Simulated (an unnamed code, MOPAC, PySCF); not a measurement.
adamantane-like cage (HSi)3(benzylSi)O6, neutral singlet in the gas phase. 

Cartesian coordinates (Å):
```xyz
27

Si    -1.0756     0.5687    -0.3685
Si    -1.2373    -1.2916    -2.5433
Si    -3.5811     0.0977    -1.6795
Si    -2.4334    -1.9324    -0.0269
O     -0.3630    -0.1234    -1.7248
O     -2.5477     1.1717    -0.9149
O     -1.4819    -0.7224     0.6285
O     -3.8100    -1.1584    -0.5928
O     -1.6209    -2.4539    -1.3976
O     -2.6940    -0.5605    -2.9408
H     -0.5325    -1.8374    -3.7051
H     -4.8345     0.7154    -2.1178
H     -2.7281    -3.0141     0.9151
C      0.0129     1.8049     0.4639
C      1.2952     1.1384     0.9060
C      1.3819     0.5182     2.1613
C      2.5486    -0.1424     2.5510
C      3.6457    -0.2005     1.6870
C      3.5646     0.4039     0.4295
C      2.3971     1.0640     0.0413
H     -0.5407     2.2288     1.3168
H      0.2040     2.6255    -0.2457
H      0.5224     0.5489     2.8358
H      2.5998    -0.6158     3.5345
H      4.5590    -0.7169     1.9914
H      4.4149     0.3600    -0.2555
H      2.3348     1.5235    -0.9485
```
Charge 0, multiplicity 1.

All levels are single points at this geometry (B3LYP-D3(BJ)/def2-SVP); Pople sets use spherical d functions. Orbital energies aren't observables, and empty levels follow the basis.

HF/STO-3G in PySCF gives HOMO (eV) = -7.03.

### Question
Estimate the HOMO (eV) from each of these levels: B3LYP-D3(BJ)/def2-SVP in the unnamed code; CAM-B3LYP-D3(BJ)/def2-SVP in the unnamed code; PBE-D3(BJ)/def2-SVP in the unnamed code; AM1 in MOPAC; PM3 in MOPAC; PM6 in MOPAC; PM7 in MOPAC.

### Answer

| level | HOMO (eV) |
|---|---|
| B3LYP-D3(BJ)/def2-SVP in the unnamed code | -6.73 |
| CAM-B3LYP-D3(BJ)/def2-SVP in the unnamed code | -8.13 |
| PBE-D3(BJ)/def2-SVP in the unnamed code | -5.99 |
| AM1 in MOPAC | -9.16 |
| PM3 in MOPAC | -8.36 |
| PM6 in MOPAC | -8.91 |
| PM7 in MOPAC | -9.25 |
